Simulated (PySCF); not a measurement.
Isomers of C3H8GeSi and their computed core-level spectra.

The calculation used delta-SCF UKS SCAN, pcX-2 on the ionised atom, pcseg-1 elsewhere, spin-free X2C (PySCF 2.14.0). Geometries: PBE0-D3(BJ)/def2-SVP; isolated species, one conformer each.

Line lists (1s up to Mg, 2p3/2 beyond, nothing for Ge; areas count atoms within a level, one atom standing for each set equivalent by bonding):
1. C 1s: 289.58 (area 1), 290.27 (area 1), 291.70 (area 1) eV; Si 2p3/2: 106.62 eV
2. C 1s: 290.01 (area 1), 290.03 (area 1), 290.27 (area 1) eV; Si 2p3/2: 106.51 eV
3. C 1s: 289.64 (area 1), 289.79 (area 1), 290.43 (area 1) eV; Si 2p3/2: 107.03 eV

Structures:
A. `[Ge@H]([CH3])([C]#C)[SiH3]`
B. `[CH3][GeH2][C]#C[SiH3]`
C. `CC#C[SiH2][GeH3]`

**Question.** Which list belongs to which compound?

**Answer.** 
- 1 = C: another candidate has the same counts of sites, so positions decide. C 1s: 289.58 alkyne carbon, 290.27 alkyne carbon, 291.70 propargylic carbon; Si 2p3/2: 106.62 SiH2 silicon.
- 2 = A: another candidate has the same counts of sites, so positions decide. C 1s: 290.01 alkyne carbon, 290.03 terminal alkyne carbon, 290.27 sp3 carbon bound to germanium; Si 2p3/2: 106.51 SiH3 silicon.
- 3 = B: another candidate has the same counts of sites, so positions decide. C 1s: 289.64 alkyne carbon, 289.79 alkyne carbon, 290.43 sp3 carbon bound to germanium; Si 2p3/2: 107.03 SiH3 silicon.

Spin–orbit and ligand-field terms were added within each 2p shell after the spin-free SCF. 3 of these hole states are spin-contaminated (⟨S²⟩ up to 0.87, against 0.75; counted from 0.85) and less certain.

Timing: 3 timed runs behind this (inputs of 13 atoms) took 28 to 33 s of wall time each, on one thread of Arm Neoverse V1. The hosts were shared with other jobs, which can slow a run.
